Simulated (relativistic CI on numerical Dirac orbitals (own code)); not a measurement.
**Po⁵²⁺: q coefficients**

Computed by Dirac-Coulomb-Breit CI, separate exchange-only KLI orbitals for each configuration, derivatives by finite differences, unscaled Slater integrals, QED left out (own radial code, finite nucleus).

CI space (outside the closed core [Ar] 3d10): 4s²4p², 4s4p³, 4s²4p4d, 4p⁴, 4s²4d², 4s²4p4f, 4s4p²4d, 4s4p²4f. Levels of other configurations are missing.

With x = (α/α₀)² − 1 an excitation energy changes as ω = ω₀ + qx; K = 2q/ω₀ is the relative enhancement. Terms are leading LS components, so labels can repeat.

Lowest level 4s²4p² ³P0.

```tsv
Level	ω₀ (cm⁻¹)	q (cm⁻¹)	K
4s²4p² ³P1	1485851	1.996e+06	2.69
4s²4p² ¹D2	1528343	1.995e+06	2.61
4s4p³ ³P°2	2506522	2.231e+06	1.78
4s4p³ ³D°1	2661381	2.224e+06	1.67
4s²4p4d ³F°2	3024982	2.077e+06	1.37
4s²4p² ³P2	3046915	3.995e+06	2.62
4s²4p² ¹S0	3139140	3.996e+06	2.55
4s²4p4d ³D°1	3227670	2.102e+06	1.3
4s²4p4d ³P°2	3444453	2.46e+06	1.43
4s²4p4d ³F°3	3449521	2.45e+06	1.42
4s4p³ ³D°2	3959740	4.159e+06	2.1
4s4p²4d ³D1	4042929	2.326e+06	1.15
4s4p³ ³D°3	4049624	4.191e+06	2.07
4s4p²4d ³D2	4081175	2.336e+06	1.14
4s4p³ ³P°0	4109172	4.203e+06	2.05
4s4p³ ³P°1	4191216	4.224e+06	2.02
4s4p³ ¹D°2	4208512	4.195e+06	1.99
4s4p³ ³S°1	4227292	4.202e+06	1.99
4s4p²4d ³D3	4432250	2.672e+06	1.21
4s4p²4d ³F2	4517768	2.694e+06	1.19
4s²4p4d ³D°2	4689900	4.095e+06	1.75
4s²4p4d ³F°3	4703704	4.075e+06	1.73
4s²4p4d ³P°1	4706607	4.1e+06	1.74
```

At this charge energies of transitions that change n are usually good to better than 1 %, and those within a shell (Δn = 0) to a few per cent.
